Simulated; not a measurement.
All-electron atom: At24+ in [Kr] 4d10 4f14 5s1. All-electron calculation, Dirac Kohn-Sham, exchange-only PBE, spin-unpolarised, spherical densities, finite nucleus; Fermi nuclear charge, rms radius 5.5391 fm. Program: a radial shooting solver on a logarithmic mesh with Libxc functionals.

Unscreened Slater integrals over Kohn-Sham orbitals (eV). Large and small components are both included.

F0(5s1/2,5s1/2): 34.083
F0(5s1/2,4f7/2): 40.689
G3(5s1/2,4f7/2): 5.0643
F0(5s1/2,4f5/2): 40.788
G3(5s1/2,4f5/2): 4.9615
F0(5s1/2,4d5/2): 40.688
G2(5s1/2,4d5/2): 4.8874
F0(4f7/2,4f7/2): 61.542
F2(4f7/2,4f7/2): 31.693
F4(4f7/2,4f7/2): 20.450
F6(4f7/2,4f7/2): 14.885
F0(4f7/2,4f5/2): 61.915
F2(4f7/2,4f5/2): 31.846
F4(4f7/2,4f5/2): 20.540
G2(4f7/2,4f5/2): 31.619
G4(4f7/2,4f5/2): 20.400
G6(4f7/2,4f5/2): 14.849
F0(4f7/2,4d5/2): 60.679
F2(4f7/2,4d5/2): 30.257
F4(4f7/2,4d5/2): 19.627
G1(4f7/2,4d5/2): 33.389
G3(4f7/2,4d5/2): 22.128
G5(4f7/2,4d5/2): 15.986
F0(4f5/2,4f5/2): 62.296
F2(4f5/2,4f5/2): 32.009
F4(4f5/2,4f5/2): 20.638
F0(4f5/2,4d5/2): 61.025
F2(4f5/2,4d5/2): 30.318
F4(4f5/2,4d5/2): 19.632
G1(4f5/2,4d5/2): 33.200
G3(4f5/2,4d5/2): 22.016
G5(4f5/2,4d5/2): 15.909
F0(4d5/2,4d5/2): 60.624
F2(4d5/2,4d5/2): 30.936
F4(4d5/2,4d5/2): 20.873

Run time: the run behind this took 0.13 s (wall time) on one thread (processor not recorded).
